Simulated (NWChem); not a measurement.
System: GaH₄SCl; SMILES of its parts S.[Cl][GaH2]

NWChem input:

```
start job
memory heap 200 mb stack 900 mb global 1100 mb
geometry units angstroms
  Ga     0.741386    -0.028561    -0.118629
  H      1.585686    -1.035361     0.696571
  H      1.349486     1.370539    -0.419229
  Cl    -0.692014    -0.767661    -1.445229
  S     -0.844714     0.833139     1.773471
  H     -1.108314     1.942939     1.076771
  H     -1.898214     0.194839     1.267571
end
basis spherical
  * library def2-svp
end
dft
  xc pbe0
  iterations 150
end
driver
  maxiter 120
end
task dft optimize
task dft freq
```

The level has its own optimisation; frequencies are unscaled.

**Question.** Give the results of this calculation. (PBE0/def2-SVP.) Quantities: r Ga–H (Å); r Cl–Ga (Å); r Ga–S (Å); r H–S (Å); highest harmonic frequency (cm⁻¹); lowest (cm⁻¹); zero-point energy (kcal/mol); dipole (D).

**Answer.** 
```yaml
r Ga–H (Å): 1.564
r Cl–Ga (Å): 2.198
r Ga–S (Å): 2.635
r H–S (Å): 1.352
highest harmonic frequency (cm⁻¹): 2732
lowest (cm⁻¹): 28
zero-point energy (kcal/mol): 20.7
dipole (D): 3.46
```
